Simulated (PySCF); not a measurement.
## How the method moves the HOMO and LUMO of `ClC1=CC[SiH2][SiH2]1`

C3H7ClSi2.
Z-matrix (Å and degrees, PBE0-D3(BJ)/def2-SVP geometry), rows numbered from 1:
```
Cl
C   1  1.7421
C   2  1.3452  1  120.55
C   3  1.5027  2  123.53  1   179.98
Si  4  1.9174  3  111.41  2     0.62
Si  2  1.8867  1  119.61  3  -179.80
H   3  1.0979  2  118.83  1    -0.02
H   4  1.1044  3  109.82  2   123.05
H   4  1.1043  3  109.84  2  -121.70
H   5  1.4942  4  111.53  3   118.61
H   5  1.4943  4  111.50  3  -119.68
H   6  1.4938  2  111.26  1   -61.29
H   6  1.4934  2  111.24  1    60.12
```

Basis pcSseg-1 throughout (PySCF), one geometry. Geometry: PBE0-D3(BJ)/def2-SVP; no solvent, vibrations or thermal averaging.

Problem. How do the orbital energies, the gap and the dipole change with the method?

Solution. 
| method | kind | HOMO (eV) | LUMO (eV) | gap (eV) | μ (D) | SCF cycles |
| --- | --- | --- | --- | --- | --- | --- |
| BLYP | GGA | -5.95 | -1.37 | 4.58 | 1.92 | 15 |
| B97-D | GGA | -6.09 | -1.44 | 4.65 | 1.99 | 15 |
| PBE | GGA | -6.14 | -1.56 | 4.58 | 1.95 | 15 |
| OPBE | GGA | -6.14 | -1.50 | 4.65 | 1.99 | 15 |
| KT2 | GGA | -6.17 | -1.55 | 4.61 | 2.00 | 15 |
| KT3 | GGA | -6.17 | -1.50 | 4.66 | 1.97 | 15 |
| BP86 | GGA | -6.25 | -1.66 | 4.59 | 1.99 | 15 |
| LDA | LDA | -6.28 | -1.75 | 4.53 | 2.00 | 15 |
| B3LYP | global hybrid | -7.03 | -0.80 | 6.23 | 2.07 | 13 |
| B97-2 | global hybrid | -7.04 | -0.67 | 6.36 | 2.12 | 14 |
| PBE0 | global hybrid | -7.28 | -0.64 | 6.64 | 2.12 | 14 |
| mPW1PW91 | global hybrid | -7.30 | -0.65 | 6.65 | 2.14 | 14 |
| BHandHLYP | global hybrid | -8.23 | 0.47 | 8.70 | 2.25 | 12 |
| CAM-B3LYP | range-separated hybrid | -8.52 | 0.55 | 9.07 | 2.16 | 12 |
| wB97X-D | range-separated hybrid | -9.09 | 1.13 | 10.22 | 2.23 | 13 |
| HF | Hartree–Fock | -9.70 | 2.97 | 12.67 | 2.49 | 11 |
| LC-wPBE | range-separated hybrid | -9.90 | 1.59 | 11.49 | 2.25 | 13 |

The HOMO spans 3.94 eV, from BLYP down to LC-wPBE, and the gap runs from 4.53 eV (LDA) to 12.67 eV (HF). Over the methods BLYP (0 %), B97-D (0 %), PBE (0 %), OPBE (0 %), KT2 (0 %), KT3 (0 %), BP86 (0 %), LDA (0 %), B3LYP (20 %), B97-2 (21 %), PBE0 (25 %), mPW1PW91 (25 %), BHandHLYP (50 %), HF (100 %), a straight line through the gap against the share of exact exchange rises by 0.81 eV for each 10 % (correlation coefficient 1.000). The dipole ranges from 1.92 D (BLYP) to 2.49 D (HF). This basis has no diffuse functions.

Time and hardware: 17 timed runs behind this (inputs of 13 atoms) took 5.7 to 30 s of wall time each (median 16 s), on one thread of Intel Xeon 6975P-C. Among them: HF/pcSseg-1 NMR shielding, 5.7 s; PBE0/pcSseg-1 NMR shielding, 15 s; PBE/pcSseg-1 NMR shielding, 16 s; KT2/pcSseg-1 NMR shielding, 16 s; B97-2/pcSseg-1 NMR shielding, 21 s; LC-wPBE/pcSseg-1 NMR shielding, 30 s. Each time covers all that its run computed. The hosts were shared with other jobs.
